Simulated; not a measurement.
Species: Lu III. Configuration: [Xe] 4f14 6p1 (not the ground configuration). All-electron calculation, Dirac Kohn-Sham, PBE, spin-unpolarised, spherical densities, finite nucleus; open shells fill j = l - 1/2 first; Fermi nuclear charge, rms radius 5.37 fm. Program: a radial shooting solver on a logarithmic mesh with Libxc functionals.

Spin-orbit splittings of the eigenvalues, e(l+1/2) - e(l-1/2), with zeta = 2 splitting/(2l+1) and mean radii in bohr:

| shell | occ. | splitting (eV) | zeta (eV) | <r> j=l-1/2 | <r> j=l+1/2 |
|---|---|---|---|---|---|
| 2p | 6 | 1117 | 745.0 | 0.06740 | 0.07502 |
| 3p | 6 | 238.4 | 158.9 | 0.2020 | 0.2162 |
| 3d | 10 | 52.04 | 20.82 | 0.1898 | 0.1942 |
| 4p | 6 | 54.21 | 36.14 | 0.4850 | 0.5177 |
| 4d | 10 | 9.894 | 3.958 | 0.5410 | 0.5526 |
| 4f | 14 | 1.527 | 0.4362 | 0.7108 | 0.7255 |
| 5p | 6 | 7.029 | 4.686 | 1.303 | 1.408 |
| 5d | 0 | 0.5306 | 0.2122 | 2.121 | 2.179 |
| 5f | 0 | 0.008079 | 0.002308 | 5.915 | 5.929 |
| 6p | 1 | 0.8476 | 0.5651 | 3.622 | 3.835 |

Run time: the run behind this took 0.26 s (wall time) on one thread of Arm Neoverse N1. The host was shared, so the time is rough.
